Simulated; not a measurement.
Calculated with an electronic-structure code (gas phase, PBE0-D4/def2-TZVP geometries, no zero-point term in ΔE). CCSD(T)/CBS adds triple-zeta CCSD(T) − MP2 to the extrapolated MP2 energy (def2 sets, frozen cores). This one scheme is used for every species. DFT in def2-TZVPP. One conformer a species, not always the lowest.

Consider the ligand exchange at the Si–O bond: `C[SiH2]O[SiH2]Cl` + `CCO` → `CCO[SiH2]Cl` + `C[SiH2]O`.

`C[SiH2]O[SiH2]Cl`:

Cartesian coordinates in Å:
```
C -1.057 1.061 1.207
Si 0.687 0.620 0.751
O 0.749 0.020 -0.785
Si 0.480 -1.278 -1.710
Cl -1.331 -2.130 -1.233
H -1.700 0.178 1.180
H -1.090 1.478 2.217
H -1.465 1.804 0.518
H 1.233 -0.401 1.686
H 1.567 1.816 0.772
H 0.417 -0.855 -3.123
H 1.512 -2.313 -1.481
```

`CCO`:

Z-matrix (Å, degrees):
```
C
C 1 1.513
H 1 1.092 2 110.6
H 1 1.093 2 110.8 3 120.4
H 1 1.095 2 111.1 3 -120.1
O 2 1.413 1 112.9 3 56.8
H 2 1.099 1 110.2 3 -178.8
H 2 1.093 1 110.3 3 -60.9
H 6 0.961 2 108.2 1 58.8
```

`CCO[SiH2]Cl`:

Z-matrix (Å, degrees):
```
C
C 1 1.507
H 1 1.091 2 110.5
H 1 1.092 2 110.7 3 120.1
H 1 1.093 2 110.2 3 -119.9
O 2 1.421 1 109.2 3 -59.5
H 2 1.098 1 110.5 3 179.7
H 2 1.096 1 110.6 3 60.7
Si 6 1.625 2 124.4 1 -170.1
Cl 9 2.058 6 111.1 2 -63.1
H 9 1.475 6 106.9 2 178.6
H 9 1.483 6 111.3 2 54.7
```

`C[SiH2]O`:

```xyz
9

C     0.541    0.376   -0.971
Si   -0.107    0.075    0.750
O    -1.508   -0.800    0.757
H     1.441    0.996   -0.932
H    -0.202    0.893   -1.583
H     0.804   -0.561   -1.469
H    -0.454    1.358    1.409
H     0.945   -0.620    1.548
H    -1.461   -1.718    0.491
```

Task: Is it downhill or uphill in electronic energy at CCSD(T)/CBS, and by how much? (Best estimate.)

Result: Computed: Uphill: ΔE = +17.1 kJ/mol.

Task: What do these levels give: PBE0-D4, ωB97X-V, ωB97M-V, PBE-QIDH, r2SCANh, SCS-MP2/def2-QZVPP? (An estimate is asked.)

Result: The calculation gave: PBE0-D4 17.3, ωB97X-V 16.6, ωB97M-V 16.2, PBE-QIDH 16.6, r2SCANh 15.9, SCS-MP2/def2-QZVPP 16.9 kJ/mol.

Task: What do rigid-rotor, harmonic-oscillator terms from PBE0-D4/def2-TZVP frequencies (298.15 K, 1 bar) make of the CCSD(T)/CBS value? (An estimate is asked.)

Result: Computed: ΔZPE = -2.1 kJ/mol, ΔH = +14.9 kJ/mol, ΔS = -7 J/(mol·K), ΔG = +16.9 kJ/mol. Modes under 50 cm⁻¹ make the entropy rough.

Largest T1 diagnostic among the species: 0.010.

The D4 term adds +3.0 kJ/mol with B3LYP and +1.8 kJ/mol with PBE0; it sums over pairs of atoms, weighted by their polarisabilities, and B3LYP, whose exchange is more repulsive, gets the larger term. In def2-TZVPP, CCSD(T) changes the Hartree–Fock value by −4.1 kJ/mol (the triples alone add −1.0 kJ/mol) and MP2 changes it by −5.3 kJ/mol. Leaving LDA and LC-ωPBE aside and taking each functional with its dispersion term where it has one, the values, not all of them listed here, spread over 6.7 kJ/mol, from PBE-D4 to BHLYP-D4.

B3LYP here is the variant with VWN-RPA as its local correlation; programs differ in this.

Wall-clock times of runs on species here (9 to 12 atoms): PBE0-D4/def2-TZVPP single point (4 runs), 2.2 to 7.5 s each; PBE-D4/def2-TZVPP single point (4 runs), 2.1 to 5.5 s each; wB97X-V/def2-TZVPP single point (4 runs), 5.5 to 18 s each; B97M-V/def2-TZVPP single point (4 runs), 5.5 to 20 s each; PBE0-D4/def2-TZVP relaxation (4 runs), 14 s to 3.2 min each; PBE0-D4/def2-TZVP vibrational analysis (4 runs), 63 s to 5.6 min each. They ran on 2 to 4 threads of Arm Neoverse N1 (where recorded). Some hosts were shared, and the program was a development build.
